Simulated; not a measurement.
Program: an electronic-structure code. Geometries: PBE0-D4/def2-TZVP. ΔE: electronic, gas phase. CCSD(T)/CBS adds triple-zeta CCSD(T) − MP2 to the extrapolated MP2 energy (def2 sets, frozen cores). Functionals use def2-TZVPP. Elements past krypton have def2 core potentials. For Sn outer-core shells are correlated without core-valence functions, which leaves a few kJ/mol of doubt a bond. Each species was taken in one conformer, which may not be the lowest.

`[CH3][SnH2][SiH3]` + `CC(C)(C)O` → `COC(C)(C)C` + `[SiH3][SnH3]`  (substitution at a C–Sn bond)

```tsv
species	BHLYP energy (Eh)
`[CH3][SnH2][SiH3]`	-546.61626
`CC(C)(C)O`	-233.62725
`COC(C)(C)C`	-272.91092
`[SiH3][SnH3]`	-507.30650
```

(1) Work out ΔE.

Largest T1 diagnostic among the species: 0.013.

Results:

(1) ΔE = (-272.91092) + (-507.30650) − (-546.61626) − (-233.62725) = 0.02609 Eh = +0.71 eV. CCSD(T)/CBS gives +0.83 eV.

From BLYP to BHLYP (50 % exact exchange), in def2-TZVPP and without D4, ΔE moves by −0.04 eV. Leaving LDA and LC-ωPBE aside and taking each functional with its dispersion term where it has one, the values, not all of them listed here, spread over 0.13 eV, from B97M-V to PBE-QIDH. LDA lies −0.14 eV from PBE without D4.

Wall times of runs on species here (8 to 18 atoms): PBE0-D4/def2-TZVPP single point (4 runs), 2.1 to 6 s each on 2 to 4 threads, plus one NVIDIA H100 GPU for one of the runs; PBE0-D4/def2-TZVP vibrational analysis (2 runs), 2 to 2.1 min each on 2 to 4 threads. They ran on AMD EPYC 7R13 or Arm Neoverse V1 (where recorded). Some hosts and some GPUs were shared, and the program was a development build.
